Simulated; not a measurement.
Reactions of C₂H₄OSTe (`COC(=S)[TeH]`).

Isolated molecules relaxed with PBE0-D4/def2-TZVP; ΔE leaves out vibrations. CCSD(T)/CBS adds triple-zeta CCSD(T) − MP2 to the extrapolated MP2 energy (def2 sets, frozen cores). This one scheme is used for every species, atoms too. DFT in def2-TZVPP. No spin–orbit coupling; open shells (•) take unrestricted orbitals. Spin–orbit coupling would lower the free atoms: a little for C, O, S; strongly for Te. def2 core potentials past Kr. Bonds to Se, Te are less sure, by a few kJ/mol each and by 10 to 20 or more in all where they break to atoms, as the def2 sets lack core-valence functions. Scalar relativity is left out up to krypton. Each species was taken in one conformer, which may not be the lowest.

```
                                               reaction  CCSD(T)/CBS(def2) (kcal/mol)
           `COC(=S)[TeH]` + CH₃SH → `SC[TeH]` + `COC=S`                           3.0
      `COC(=S)[TeH]` + `OC=S` → `OC(=S)[TeH]` + `COC=S`                             ?
                   `COC(=S)[TeH]` + H₂ → `COC=S` + H₂Te                          -9.7
     `COC(=S)[TeH]` → `[CH2]` (triplet) + `OC(=S)[TeH]`                             ?
           `COC(=S)[TeH]` + H₂O → `OC(=S)[TeH]` + CH₃OH                           5.6
           `COC(=S)[TeH]` → 2 C• + 4 H• + O• + S• + Te•                             ?
              `COC(=S)[TeH]` + PH₃ → `P[TeH]` + `COC=S`                         -13.1
`COC(=S)[TeH]` + `CC[SeH]` → `CC([SeH])[TeH]` + `COC=S`                           2.1
            `COC(=S)[TeH]` + CH₃SH → `COC(=S)SC` + H₂Te                          -4.9
        `COC(=S)[TeH]` + `C#CC` → `C#CC[TeH]` + `COC=S`                           3.8
```

(1) Fill in the missing values. (Estimate.)

Largest T1 diagnostic: 0.018, for `OC=S`.

Answers

(1) The program gave: `COC(=S)[TeH]` + `OC=S` → `OC(=S)[TeH]` + `COC=S`: +0.9 kcal/mol; `COC(=S)[TeH]` → `[CH2]` (triplet) + `OC(=S)[TeH]`: +95.2 kcal/mol; `COC(=S)[TeH]` → 2 C• + 4 H• + O• + S• + Te•: +749.3 kcal/mol.

Wall-clock times of runs on species here (2 to 12 atoms): PBE0-D4/def2-TZVPP single point (18 runs), 0.05 to 8.5 s each on 2 to 4 threads, plus one NVIDIA H100 GPU for one of the runs; PBE0-D4/def2-TZVP vibrational analysis (16 runs), 0.15 s to 4.3 min each on 2 to 4 threads. They ran on various AMD EPYC, Arm Neoverse and Intel Xeon processors (where recorded). Some hosts and some GPUs were shared with other jobs. The program was a development build.
